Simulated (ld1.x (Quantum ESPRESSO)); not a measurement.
# aluminium (Al): TM pseudisation with LDA (PZ), non-relativistic reference atom.

* Element: aluminium
* Generator: ld1.x (Quantum ESPRESSO) 7.5
* Type: norm-conserving Troullier–Martins (Kleinman–Bylander form)
* Functional: LDA (PZ)
* Relativity: non-relativistic
* Frozen core: [Ne]
* Valence charge: 3
* Reference configuration: 3s1.5 3p1.5
* Partial waves: 3s (bound): rc 0.75 bohr; 3d channel at 0.4 Ry: rc 2.30 bohr; 3p (bound): rc 2.85 bohr
* Local potential: the p channel
* Core correction: a·sin(br)/r model core, default radius (core density twice the valence density)

All-electron outer shells of the reference configuration (LDA (PZ), non-relativistic, ld1.x):

```csv
shell,level (eV),outermost node (bohr),outermost maximum (bohr)
2p,-70.65,–,0.43
3s,-8.24,0.80,2.06
3p,-3.12,0.82,2.58
```

Question: Does this generation succeed?

Answer: No. ld1.x (Quantum ESPRESSO) 7.5 stopped with "run_pseudo: Errors in PS-KS equation": the pseudo-atom solver did not find the valence states with the expected number of nodes, which is the usual sign of a ghost state. The 3s radius of 0.75 bohr lies inside the outermost node of the all-electron wave at 0.80 bohr. Before that it printed "Warning: n=1, l=0 expected 0 nodes, found 1".

Cost: the calculation behind this lasted 0.34 s of wall time on one thread (processor not recorded).
